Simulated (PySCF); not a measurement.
# Functional dependence of a UV spectrum

C3H10SSi.
SMILES: `CSCC[SiH3]`

Linear-response calculations in the def2-SVPD basis (PySCF; singlets by full response, triplets Tamm–Dancoff, core orbitals frozen in the response; HF means time-dependent Hartree–Fock). 'Strongest' is the level of largest summed f among the singlets computed (10 roots, of which the last may lack a degenerate partner); it can jump between rows when another state enters that window. S1 is the lowest singlet of each run and needn't be the same state throughout; f(S1) is that of one state. One conformer (not necessarily the lowest) at the PBE0-D3(BJ)/def2-SVP geometry, without solvent, vibrations or thermal averaging.

| functional | kind | S1 (eV) | f(S1) | strongest (eV) | T1 (eV) | HOMO (eV) | gap (eV) | ionisation energy, ΔSCF (eV) |
| --- | --- | --- | --- | --- | --- | --- | --- | --- |
| LDA | LDA | 4.72 | 0.018 | 5.99 | 4.63 | -5.27 | 4.68 | 8.49 |
| PBE | GGA | 4.81 | 0.016 | 5.99 | 4.64 | -5.19 | 4.77 | 8.34 |
| B3LYP | global hybrid, 20% exact exchange | 5.28 | 0.000 | 6.51 | 4.91 | -6.16 | 6.22 | 8.50 |
| PBE0 | global hybrid, 25% exact exchange | 5.42 | 0.000 | 6.78 | 4.98 | -6.38 | 6.69 | 8.46 |
| BHandHLYP | global hybrid, 50% exact exchange | 5.64 | 0.000 | 7.65 | 5.19 | -7.46 | 8.34 | 8.42 |
| CAM-B3LYP | range-separated hybrid | 5.48 | 0.000 | 7.59 | 5.06 | -7.71 | 8.74 | 8.56 |
| wB97X-D | range-separated hybrid | 5.59 | 0.000 | 7.98 | 5.20 | -8.23 | 10.15 | 8.57 |
| LC-wPBE | range-separated hybrid | 5.75 | 0.000 | 8.74 | 5.20 | -9.09 | 11.15 | 8.63 |
| HF | Hartree–Fock | 6.07 | 0.000 | 9.17 | 5.45 | -9.17 | 11.51 | not settled |

S1 runs from 4.72 eV (LDA) to 6.07 eV (HF), a spread of 1.34 eV, while the orbital gap spreads over 6.8 eV. Along PBE (0%), B3LYP (20%), PBE0 (25%), BHandHLYP (50%), HF (100%) S1 rises with the share of exact exchange. −ε(HOMO) comes closest to its own ΔSCF ionisation energy with wB97X-D (-0.35 eV) and misses most with LDA (-3.22 eV). 'Not settled' means that the ion's SCF failed to converge or may have ended in another state than the lowest.

Without π bonds the low states are Rydberg-like; a valence basis with one diffuse set may place them up to an eV too high.

Timing: 9 timed runs behind this (inputs of 15 atoms) took 15 to 56 s of wall time each (median 38 s), on one thread of Arm Neoverse V2 or Intel Xeon Platinum 8488C. For example: TDDFT HF/def2-SVPD, 15 s; TDDFT BHandHLYP/def2-SVPD, 35 s; TDDFT PBE0/def2-SVPD, 38 s; TDDFT wB97X-D/def2-SVPD, 43 s; TDDFT PBE/def2-SVPD, 46 s; TDDFT LC-wPBE/def2-SVPD, 56 s. The times give a sense of scale, and aren't a controlled comparison. The hosts were shared, so the times are rough.
